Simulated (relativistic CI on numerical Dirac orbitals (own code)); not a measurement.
Calculated at this level of theory: Dirac-Coulomb-Breit CI, KLI orbitals optimised for each configuration, a model potential for QED, unscaled Slater integrals (own radial code, finite nucleus).

The strongest absorption lines from the ground level of an ion, among the configurations computed and to levels below about 4230 eV (vacuum wavelength in nm, gf): 0.50341 (0.12), 0.70234 (0.067), 0.73521 (0.64), 0.76221 (0.82), 0.85990 (0.68), 2.1856 (2.9), 2.7552 (0.64), 3.3220 (0.0041).

(1) Which ion is it?
A. Ds⁶²⁺
B. Fm⁵⁴⁺
C. Mc⁶⁹⁺
D. Ds⁶⁴⁺

Results:

(1) D. Ds⁶⁴⁺ has 46 electrons and the ground level 4s2 4p6 4d10 1S_0; the strongest line goes to 4s2 4p6 4d9 4f 1P°_1. The pattern of lines fixes the number of electrons, and along that sequence the line energies rise steadily with the charge (about as its square where n changes within one kind of shell, about linearly where n is kept but much faster in heavy ions where fine structure, which grows about as Z⁴, sets the gap, and irregularly where shells cross), which fixes Z. Configurations outside the model, such as inner-shell arrays, can give stronger lines. At this charge energies of transitions that change n are usually good to better than 1 %, and those within a shell (Δn = 0) to a few per cent.

LS names give the leading component of a level, which can be under half, so a name can repeat, a term be missing and a line seem to break the LS rules.

The calculation behind this needed 3.5 s (wall time) on one thread of Arm Neoverse N1. The host was shared with other jobs.
